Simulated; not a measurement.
`C[Si](C)(F)[SeH]` + `[NH2][Ge]([Cl])([Cl])[Cl]` → `[Cl][Ge]([Cl])([Cl])[SeH]` + `C[Si](C)(N)F`  (redistribution)

Computed with an electronic-structure code on PBE0-D4/def2-TZVP structures; ΔE is electronic, products minus reactants. CBS: MP2 limit from def2 TZ/QZ plus the TZ coupled-cluster correction, frozen cores. Functionals use def2-TZVPP. HSE06 is defined as in plane-wave codes. For Ge, Se outer-core shells are correlated without core-valence functions, which leaves a few kJ/mol of doubt a bond. Scalar relativity is left out up to krypton. One conformer a species, not always the lowest.

```json
{"level": "PBE-D4", "ΔE (kJ/mol)": "-44.3", "difference from CCSD(T)/CBS": "-2.9"}
{"level": "PBE0-D4", "ΔE (kJ/mol)": "-43.6", "difference from CCSD(T)/CBS": "-2.2"}
{"level": "CAM-B3LYP-D4", "ΔE (kJ/mol)": "-47.6", "difference from CCSD(T)/CBS": "-6.2"}
{"level": "ωB97X-V", "ΔE (kJ/mol)": "-41.4", "difference from CCSD(T)/CBS": "0.0"}
{"level": "revPBE", "ΔE (kJ/mol)": "-42.9", "difference from CCSD(T)/CBS": "-1.5"}
{"level": "BLYP", "ΔE (kJ/mol)": "-50.2", "difference from CCSD(T)/CBS": "-8.8"}
{"level": "PBE0", "ΔE (kJ/mol)": "-43.6", "difference from CCSD(T)/CBS": "-2.2"}
{"level": "r2SCANh", "ΔE (kJ/mol)": "-43.9", "difference from CCSD(T)/CBS": "-2.5"}
{"level": "r2SCAN0", "ΔE (kJ/mol)": "-44.1", "difference from CCSD(T)/CBS": "-2.7"}
{"level": "HSE06", "ΔE (kJ/mol)": "-43.6", "difference from CCSD(T)/CBS": "-2.2"}
{"level": "CAM-B3LYP", "ΔE (kJ/mol)": "-47.5", "difference from CCSD(T)/CBS": "-6.1"}
{"level": "RPA@PBE/def2-TZVPP", "ΔE (kJ/mol)": "-40.4", "difference from CCSD(T)/CBS": "1.0"}
{"level": "CCSD(T)/def2-SVP", "ΔE (kJ/mol)": "-37.8", "difference from CCSD(T)/CBS": "3.6"}
{"level": "HF/def2-TZVPP", "ΔE (kJ/mol)": "-43.1", "difference from CCSD(T)/CBS": "-1.7"}
{"level": "MP2/def2-TZVPP", "ΔE (kJ/mol)": "-41.5", "difference from CCSD(T)/CBS": "-0.1"}
{"level": "CCSD/CBS(def2)", "ΔE (kJ/mol)": "-42.0", "difference from CCSD(T)/CBS": "-0.6"}
{"level": "CCSD(T)/CBS", "ΔE (kJ/mol)": "-41.4", "difference from CCSD(T)/CBS": "0"}
```

Largest T1 diagnostic among the species: 0.010.

Leaving LDA and LC-ωPBE aside and taking each functional with its dispersion term where it has one, the values, not all of them listed here, spread over 9.1 kJ/mol, from BLYP-D4 to ωB97X-V. At CCSD(T), def2-SVP lies +3.6 kJ/mol from the extrapolated value and def2-TZVPP +0.7 kJ/mol.

CCSD(T)/CBS has its own doubt, a few kJ/mol and more with outer-core shells, so smaller differences from it don't rank the levels.

Wall times of runs on species here (6 to 13 atoms): BLYP-D4/def2-TZVPP single point (4 runs), 1.7 to 1.9 s each on 2 to 4 threads, plus one NVIDIA H100 GPU for one of the runs; PBE0-D4/def2-TZVPP single point (4 runs), 2.6 to 4.1 s each on 2 to 4 threads, plus one NVIDIA H100 GPU for one of the runs; wB97X-V/def2-TZVPP single point (4 runs), 5.5 to 9 s each on 2 to 4 threads, plus one NVIDIA H100 GPU for one of the runs; PBE0-D4/def2-TZVP vibrational analysis (4 runs), 2.1 to 2.5 min each on 2 to 4 threads, plus one NVIDIA H100 GPU for one of the runs. They ran on various AMD EPYC, Arm Neoverse and Intel Xeon processors. The hosts and some GPUs were shared, so the times are rough. The program was a development build.
